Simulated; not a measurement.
`C=C[CH2][Al]([Cl])[Cl]` + H₂ → `[Cl][AlH][Cl]` + propene at 500 K and 1 bar (hydrogenolysis of the Al–C bond).

Isolated molecules relaxed with PBE0-D4/def2-TZVP; ΔE leaves out vibrations. CBS: MP2 limit from def2 TZ/QZ plus the TZ coupled-cluster correction, frozen cores. This one scheme is used for every species. Each species was taken in one conformer, which may not be the lowest.

```csv
species,CCSD(T)/CBS energy (Eh),H − E (kJ/mol),S (J/(mol·K))
`C=C[CH2][Al]([Cl])[Cl]`,-1278.87133,244.4,453.3
H₂,-1.17544,41.0,145.5
`[Cl][AlH][Cl]`,-1162.30651,52.9,322.5
`C=CC`,-117.74610,238.4,304.6
```

H − E and S are ideal-gas, rigid-rotor, harmonic terms from PBE0-D4/def2-TZVP, for one conformer and one mirror image of each species. The MP2-based limit puts H₂ 0.8 mEh under its directly extrapolated value; such offsets cancel only in part. 1 Eh = 2625.50 kJ/mol, R = 8.31446 J/(mol·K).

Question: By hand: ΔE, ΔH, ΔS and ΔG.

Answer: ΔE = (-1162.30651) + (-117.74610) − (-1278.87133) − (-1.17544) = -0.00584 Eh = -15.3 kJ/mol. Δ(H − E) = 52.9 + 238.4 − 244.4 − 41.0 = 5.9, so ΔH = -9.4 kJ/mol. ΔS = 322.5 + 304.6 − 453.3 − 145.5 = 28.3 J/(mol·K). ΔG = -9.4 − 500 × (28.3)/1000 = -23.6 kJ/mol.

Question: By hand: the equilibrium constant, and the temperature at which ΔG would vanish if ΔH and ΔS stayed fixed.

Answer: log₁₀ K = −ΔG/(RT ln 10) = 2.5. ΔH and −TΔS have one sign here, so there is no such temperature.

TΔS isn't small against ΔH here. A doubt of 5 kJ/mol in ΔE shifts log₁₀ K by 0.5 here. Other conformers and mirror images would add mixing entropy, several J/(mol·K) or more a flexible species. These are equilibria of isolated gas molecules and say nothing of rates. Largest T1 diagnostic: 0.010 (customary marks: 0.02 for closed shells, 0.045 for open ones).

Wall-clock times of runs on species here (2 to 11 atoms): PBE0-D4/def2-TZVP relaxation (4 runs), 0.15 to 80 s each; PBE0-D4/def2-TZVP vibrational analysis (4 runs), 0.15 s to 5 min each. They ran on 2 to 4 threads of Arm Neoverse V1 or Arm Neoverse V2 (where recorded). Some hosts were shared with other jobs. The program was a development build.
